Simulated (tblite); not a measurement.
Al2Br2Cl4, singlet, geometry from GFN2-xTB (such geometries of metal compounds can be far from the true shape); GFN1-xTB in tblite 0.6.0.

Here is a job for tblite.
```
$ tblite run mol.xyz --method gfn1 --charge 0 --spin 0 --efield 0,0,0.1 --json tblite.json --no-restart

# file mol.xyz
8

Al     1.71715213     0.00333849    -0.11548338
Al    -1.68837501    -0.00361759     0.12500865
Br    -0.02291585     1.78139618    -0.45752693
Cl     2.08897660     0.00004350     1.87081272
Cl     2.81622403     0.01114722    -1.80459514
Br    -0.01360795    -1.78373263    -0.45021681
Cl    -1.77749826     0.00983099     2.14378603
Cl    -3.01360150    -0.01850979    -1.39326023
```

Output, abridged:

```
xTB calculator
 | screened Coulomb repulsion
 | Coulomb electrostatics
 |  * isotropic Klopman-Ohno-Mataga-Nishimoto electrostatics
 |  * onsite third-order electrostatics
 | DFT-D3(BJ) dispersion correction
 | Interactions (1)
 | [1] electric field

halogen bonding energy    0.0000000000000E+00 Eh
repulsion energy          6.9553707077205E-02 Eh
dispersion energy        -7.7889451613309E-03 Eh
interaction energy        0.0000000000000E+00 Eh
number of electrons       4.8000000000000E+01 e
integral cutoff           4.0000000000000E+01 bohr

------------------------------------------------------------
  cycle        total energy    energy error   density error
------------------------------------------------------------
      1     -27.79506211480  -2.7856827E+01   3.1625550E-01
      2     -27.82707317134  -3.2011057E-02   1.7756562E-01
      3     -27.82668122028   3.9195106E-04   6.4844741E-02
      4     -27.82902009944  -2.3388792E-03   1.2997611E-02
      5     -27.82910737650  -8.7277062E-05   4.2224224E-03
      6     -27.82915050611  -4.3129608E-05   3.0245147E-03
      7     -27.82919149150  -4.0985390E-05   1.5535196E-04
      8     -27.82919147816   1.3343200E-08   1.5159190E-04
      9     -27.82919158373  -1.0557399E-07   2.7530969E-06
------------------------------------------------------------

electronic energy        -2.7890956345646E+01 Eh
total energy             -2.7829191583730E+01 Eh

Post processing:
 | Mayer-Wiberg bond orders

[Info] JSON dump of results written to 'tblite.json'
```
